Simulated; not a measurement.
Consider the formal exchange of groups at the Si–C bond: `NC(N)([SiH3])S` + `C/C=N/C` → `C/N=C(\C)[SiH3]` + `NC(N)S`.

Calculated with an electronic-structure code (gas phase, PBE0-D4/def2-TZVP geometries, no zero-point term in ΔE). CCSD(T)/CBS adds triple-zeta CCSD(T) − MP2 to the extrapolated MP2 energy (def2 sets, frozen cores). Double bonds are as drawn, so ΔE can hold a change between cis and trans. Functionals use def2-TZVPP. B3LYP here is the variant with VWN-RPA as its local correlation; programs differ in this. One conformer a species, not always the lowest.

Is it downhill or uphill in electronic energy at CCSD(T)/CBS, and by how much? (Best estimate.)

The program gave: Uphill: ΔE = +3.3 kJ/mol.

What do these levels give: B3LYP-D4, ωB97X-V, ωB97M-V, B2PLYP, PBE, B3LYP, SCS-MP2/def2-TZVPP, CCSD/def2-TZVPP, CCSD(T)/def2-TZVPP, HF/def2-QZVPP, MP2/def2-QZVPP, MP2/CBS(def2)? (Best estimate.)

Computed: B3LYP-D4 6.6, ωB97X-V 2.2, ωB97M-V 4.0, B2PLYP 4.0, PBE 6.4, B3LYP 3.6, SCS-MP2/def2-TZVPP 3.0, CCSD/def2-TZVPP 1.9, CCSD(T)/def2-TZVPP 3.0, HF/def2-QZVPP 0.0, MP2/def2-QZVPP 5.0, MP2/CBS(def2) 5.1 kJ/mol.

Largest T1 diagnostic among the species: 0.012.

Wall times of runs on species here (10 to 14 atoms): PBE0-D4/def2-TZVPP single point (4 runs), 3 to 4.3 s each; CCSD(T)/def2-TZVPP single point (4 runs), 1.8 to 5.2 min each. They ran on 2 to 4 threads of Arm Neoverse V1. The hosts were shared with other jobs. The program was a development build.
